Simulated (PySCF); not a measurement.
PySCF input file for 1-fluoro-1-methoxyethene (C₃H₅FO), SMILES O(C)C(F)=C, PBE-D3(BJ)/def2-SVP. Geometry: PBE-D3(BJ)/def2-SVP. The geometry has at least one imaginary mode, so it is a saddle point at that level. One conformer was computed; it need not be the lowest.

```python
import numpy as np
from pyscf import gto, scf, dft, df
from pyscf.hessian import thermo

mol = gto.M(
    atom='''
    C    -0.54080850    1.80953154   -0.00000000
    C    -0.03779203    0.56332945   -0.00000000
    F     1.29200970    0.33680086    0.00000000
    O    -0.77445310   -0.56108335   -0.00000000
    C    -0.10463150   -1.81953333    0.00000000
    H    -1.62686155    1.95498679   -0.00000000
    H     0.14013861    2.66752708   -0.00000000
    H    -0.90343779   -2.58298989    0.00000000
    H     0.52854519   -1.95101548    0.90258931
    H     0.52854519   -1.95101548   -0.90258931
    ''',
    basis='def2-SVP',
    charge=0,
    spin=0,
    max_memory=1600,
    verbose=3,
)
mf = dft.RKS(mol, xc='pbe').density_fit(auxbasis='def2-universal-jkfit')
mf.disp = 'd3bj'
mf.grids.level = 3
mf.conv_tol = 1e-11
mf.max_cycle = 100
mf.kernel()

# [left out here: the lines that compute and print the analytic Hessian (its translational invariance restored by hand, since the grid's response is missing), thermochemistry and intensities]
```

Program output:

```
converged SCF energy = -291.811417425479

WARN: DFTD3 does not support analytical Hessian, using finite difference


WARN: Mole.unit (angstrom) is changed to Bohr

Mode                                 0                   1                   2
Irrep
Freq [cm^-1]                      -66.8018            156.2926            277.0731
Reduced mass [au]                   2.9094              1.1527              3.2237
Force const [Dyne/A]               -0.0076              0.0166              0.1458
Char temp [K]                     -96.1129            224.8702            398.6464
Normal mode                   x     y     z       x     y     z       x     y     z
       0   C                 0.00  0.00  0.11    0.00 -0.00 -0.03   -0.06 -0.04  0.00
       1   C                -0.00 -0.00 -0.01   -0.00 -0.00  0.01    0.06  0.01 -0.00
       2   F                -0.00 -0.00 -0.06   -0.00 -0.00 -0.03    0.07  0.10 -0.00
       3   O                -0.00  0.00 -0.14   -0.00  0.00  0.08    0.06  0.01 -0.00
       4   C                 0.00  0.00  0.12    0.00  0.00 -0.02   -0.13 -0.08  0.00
       5   H                 0.00  0.00  0.16    0.00  0.00 -0.01   -0.08 -0.18  0.00
       6   H                 0.00 -0.00  0.13    0.00 -0.00 -0.07   -0.16  0.04  0.00
       7   H                 0.00 -0.00 -0.00    0.00 -0.00 -0.58   -0.26  0.04 -0.00
       8   H                -0.21  0.08  0.28   -0.38 -0.26  0.21   -0.16 -0.19  0.00
       9   H                 0.21 -0.08  0.28    0.38  0.26  0.21   -0.16 -0.19 -0.00
Mode                                 3                   4                   5
Irrep
Freq [cm^-1]                      423.9919            596.9808            607.1370
Reduced mass [au]                   2.6298              5.4134              2.9806
Force const [Dyne/A]                0.2785              1.1367              0.6473
Char temp [K]                     610.0300            858.9225            873.5350
Normal mode                   x     y     z       x     y     z       x     y     z
       0   C                 0.10  0.05  0.00   -0.04  0.11 -0.00   -0.00  0.00  0.03
       1   C                -0.06 -0.02  0.00   -0.02  0.09  0.00   -0.00  0.00 -0.23
       2   F                -0.04  0.11 -0.00   -0.07 -0.08 -0.00   -0.00 -0.00  0.03
       3   O                -0.00 -0.07  0.00    0.13  0.01 -0.00    0.00  0.00  0.06
       4   C                -0.00 -0.10  0.00    0.02 -0.08  0.00    0.00 -0.00  0.01
       5   H                 0.14  0.37  0.00   -0.05  0.10  0.00   -0.00  0.00  0.02
       6   H                 0.35 -0.15  0.00   -0.07  0.13 -0.00   -0.00  0.00  0.53
       7   H                -0.02 -0.08 -0.00   -0.11  0.06 -0.00   -0.00  0.00 -0.01
       8   H                -0.01 -0.11  0.00   -0.01 -0.19  0.01   -0.00 -0.02  0.01
       9   H                -0.01 -0.11 -0.00   -0.01 -0.19 -0.01    0.00  0.02  0.01
Mode                                 6                   7                   8
Irrep
Freq [cm^-1]                      666.9102            713.5099            839.4970
Reduced mass [au]                   1.2306              1.4004              3.6101
Force const [Dyne/A]                0.3225              0.4200              1.4990
Char temp [K]                     959.5354           1026.5819           1207.8493
Normal mode                   x     y     z       x     y     z       x     y     z
       0   C                 0.00  0.00 -0.03    0.00  0.00  0.14   -0.01 -0.12  0.00
       1   C                 0.00  0.00  0.10   -0.00  0.00 -0.07   -0.00 -0.06  0.00
       2   F                 0.00  0.00 -0.05   -0.00 -0.00 -0.00   -0.08  0.01 -0.00
       3   O                -0.00 -0.00 -0.00    0.00  0.00  0.01    0.12  0.03 -0.00
       4   C                -0.00 -0.00  0.00    0.00 -0.00  0.00   -0.03  0.12  0.00
       5   H                -0.00 -0.00 -0.61    0.00 -0.00 -0.70    0.03  0.09 -0.00
       6   H                -0.00  0.00  0.65   -0.00  0.00 -0.45    0.23 -0.31  0.00
       7   H                -0.00 -0.00  0.02   -0.00  0.00 -0.00   -0.12  0.21  0.00
       8   H                -0.01  0.02  0.01    0.00 -0.00  0.00   -0.05  0.01  0.00
       9   H                 0.01 -0.02  0.01   -0.00  0.00  0.00   -0.05  0.01 -0.00
Mode                                 9                  10                  11
Irrep
Freq [cm^-1]                      900.0475           1106.9232           1125.0692
Reduced mass [au]                   2.1562              4.9992              1.2687
Force const [Dyne/A]                1.0291              3.6090              0.9462
Char temp [K]                    1294.9680           1592.6161           1618.7241
Normal mode                   x     y     z       x     y     z       x     y     z
       0   C                -0.14  0.02  0.00    0.03  0.08  0.00    0.00  0.00 -0.00
       1   C                -0.05  0.01 -0.00   -0.05 -0.02  0.00   -0.00 -0.00 -0.00
       2   F                 0.12 -0.04  0.00    0.03 -0.00  0.00    0.00 -0.00 -0.00
       3   O                 0.00 -0.00  0.00    0.07 -0.16 -0.00   -0.00 -0.00 -0.05
       4   C                -0.01  0.01 -0.00   -0.09  0.12 -0.00    0.00  0.00  0.12
       5   H                -0.07  0.54 -0.00    0.01 -0.02 -0.00    0.00 -0.00 -0.02
       6   H                 0.23 -0.26  0.00   -0.17  0.23 -0.00   -0.00  0.00  0.03
       7   H                 0.00  0.00  0.00    0.05 -0.04  0.00   -0.00  0.00 -0.28
       8   H                -0.00  0.03 -0.00   -0.03  0.15 -0.03    0.32 -0.47 -0.16
       9   H                -0.00  0.03  0.00   -0.03  0.15  0.03   -0.32  0.47 -0.16
Mode                                12                  13                  14
Irrep
Freq [cm^-1]                     1156.3802           1281.9971           1334.0236
Reduced mass [au]                   1.4646              3.4090              1.2505
Force const [Dyne/A]                1.1539              3.3011              1.3112
Char temp [K]                    1663.7736           1844.5084           1919.3630
Normal mode                   x     y     z       x     y     z       x     y     z
       0   C                 0.02  0.01  0.00   -0.04 -0.01  0.00   -0.03  0.06  0.00
       1   C                -0.06 -0.02  0.00    0.20  0.05  0.00    0.01  0.09  0.00
       2   F                 0.04  0.00 -0.00   -0.05  0.00 -0.00    0.01 -0.01 -0.00
       3   O                -0.05 -0.04  0.00   -0.05 -0.08  0.00   -0.01 -0.05  0.00
       4   C                 0.10  0.07 -0.00   -0.00  0.07 -0.00   -0.01  0.04 -0.00
       5   H                 0.01 -0.05  0.00    0.01  0.35  0.00   -0.11 -0.57  0.00
       6   H                -0.06  0.08 -0.00   -0.07  0.02 -0.00    0.51 -0.38 -0.00
       7   H                -0.31  0.51  0.00    0.12 -0.07 -0.00    0.10 -0.09  0.00
       8   H                -0.12 -0.34  0.10   -0.05 -0.20  0.01   -0.02 -0.11 -0.01
       9   H                -0.12 -0.34 -0.10   -0.05 -0.20 -0.01   -0.02 -0.11  0.01
Mode                                15                  16                  17
Irrep
Freq [cm^-1]                     1410.4287           1425.9527           1430.0487
Reduced mass [au]                   1.0409              1.1094              1.2077
Force const [Dyne/A]                1.2201              1.3291              1.4552
Char temp [K]                    2029.2928           2051.6284           2057.5217
Normal mode                   x     y     z       x     y     z       x     y     z
       0   C                 0.00  0.00 -0.00    0.01 -0.01  0.00   -0.02  0.02 -0.00
       1   C                -0.00 -0.00  0.00   -0.05 -0.02 -0.00    0.07  0.02 -0.00
       2   F                 0.00 -0.00 -0.00    0.01 -0.00 -0.00   -0.02  0.00  0.00
       3   O                 0.00  0.00  0.01    0.02  0.04 -0.00   -0.00 -0.04 -0.00
       4   C                 0.00 -0.00  0.05    0.03  0.03 -0.00    0.05 -0.06 -0.00
       5   H                 0.00 -0.00  0.00    0.02  0.01 -0.00   -0.03 -0.03 -0.00
       6   H                -0.00  0.00 -0.00   -0.06  0.04  0.00    0.08 -0.06  0.00
       7   H                 0.00 -0.00 -0.70    0.42 -0.40  0.00   -0.23  0.23  0.00
       8   H                 0.20  0.44 -0.05   -0.42 -0.15  0.27   -0.30  0.41  0.30
       9   H                -0.20 -0.44 -0.05   -0.42 -0.15 -0.27   -0.30  0.41 -0.30
Mode                                18                  19                  20
Irrep
Freq [cm^-1]                     1719.0456           2959.4419           3041.6491
Reduced mass [au]                   7.8953              1.0338              1.1078
Force const [Dyne/A]               13.7465              5.3345              6.0384
Char temp [K]                    2473.3238           4257.9779           4376.2558
Normal mode                   x     y     z       x     y     z       x     y     z
       0   C                 0.06 -0.15 -0.00    0.00  0.00 -0.00   -0.00  0.00 -0.00
       1   C                -0.07  0.21 -0.00   -0.00 -0.00 -0.00    0.00 -0.00  0.00
       2   F                 0.02 -0.01  0.00    0.00 -0.00 -0.00   -0.00 -0.00  0.00
       3   O                -0.00 -0.04 -0.00   -0.00  0.00 -0.00   -0.00 -0.00  0.00
       4   C                -0.00 -0.01  0.00   -0.04  0.03  0.00    0.00  0.00 -0.09
       5   H                 0.12  0.09  0.00   -0.00 -0.00 -0.00    0.00 -0.00 -0.00
       6   H                -0.14 -0.03  0.00    0.00  0.00 -0.00   -0.00 -0.00 -0.00
       7   H                -0.02 -0.00  0.00   -0.27 -0.26  0.00   -0.00 -0.00 -0.02
       8   H                -0.01  0.04  0.01    0.36 -0.07  0.53    0.39 -0.06  0.54
       9   H                -0.01  0.04 -0.01    0.36 -0.07 -0.53   -0.39  0.06  0.54
Mode                                21                  22                  23
Irrep
Freq [cm^-1]                     3099.2773           3135.5336           3248.8482
Reduced mass [au]                   1.1043              1.0601              1.1211
Force const [Dyne/A]                6.2499              6.1408              6.9721
Char temp [K]                    4459.1700           4511.3348           4674.3692
Normal mode                   x     y     z       x     y     z       x     y     z
       0   C                 0.00 -0.00  0.00   -0.03  0.06 -0.00    0.09  0.04 -0.00
       1   C                 0.00 -0.00  0.00    0.00 -0.01 -0.00    0.00  0.00  0.00
       2   F                -0.00  0.00  0.00    0.00  0.00  0.00   -0.00  0.00 -0.00
       3   O                -0.00  0.00 -0.00   -0.00 -0.00  0.00   -0.00 -0.00  0.00
       4   C                 0.08  0.05  0.00    0.00  0.00  0.00   -0.00 -0.00  0.00
       5   H                -0.01  0.00  0.00    0.69 -0.09  0.00   -0.64  0.09 -0.00
       6   H                 0.00  0.01  0.00   -0.42 -0.52  0.00   -0.42 -0.54  0.00
       7   H                -0.65 -0.60 -0.00   -0.01 -0.01  0.00    0.00 -0.00  0.00
       8   H                -0.13  0.03 -0.21    0.00 -0.00 -0.00   -0.00  0.00 -0.00
       9   H                -0.13  0.03  0.21    0.00 -0.00  0.00   -0.00  0.00  0.00
temperature 298.1500 [K]
pressure 101325.00 [Pa]
Rotational constants [GHz] 10.01252 4.31123 3.07382
Symmetry number 1
Zero-point energy (ZPE) 0.07440 [Eh]   195326.609 [J/mol]
                           tot       elec      trans        rot        vib
Entropy [J/mol/K]       298.507      0.000    162.769    105.842     29.896
Cv [J/mol/K]             72.042      0.000     12.472     12.472     47.099
Cp [J/mol/K]             80.356      0.000     20.786     12.472     47.099
Internal energy [J/mol]                      3718.434   3718.434 200979.813
Internal energy [Eh]   -291.73204  -291.81142
Enthalpy [J/mol]                             6197.391   3718.434 200979.813
Enthalpy [Eh]          -291.73109
Gibbs free energy [J/mol]                  -42332.167 -27838.272 192066.212
Gibbs free energy [Eh] -291.76499
mode   freq/cm-1   IR/(km/mol)
   1      -66.80         3.156
   2      156.29         0.996
   3      277.07         4.505
   4      423.99         6.115
   5      596.98         0.324
   6      607.14         0.572
   7      666.91         3.210
   8      713.51        72.291
   9      839.50         3.342
  10      900.05        29.087
  11     1106.92       120.359
  12     1125.07         0.112
  13     1156.38        18.163
  14     1282.00       228.454
  15     1334.02        42.420
  16     1410.43         7.079
  17     1425.95        42.150
  18     1430.05         8.328
  19     1719.05       389.731
  20     2959.44        56.662
  21     3041.65        25.372
  22     3099.28         9.650
  23     3135.53         6.607
  24     3248.85         0.116
max |gradient| / (hartree/bohr): 6.81939791062824e-05
APT charges: [-0.4473  1.1259 -0.4836 -0.8339  0.5505  0.0795  0.0803  0.0045 -0.0379
 -0.0379]
```

The run converged. The end point has an imaginary mode, so it is no minimum.
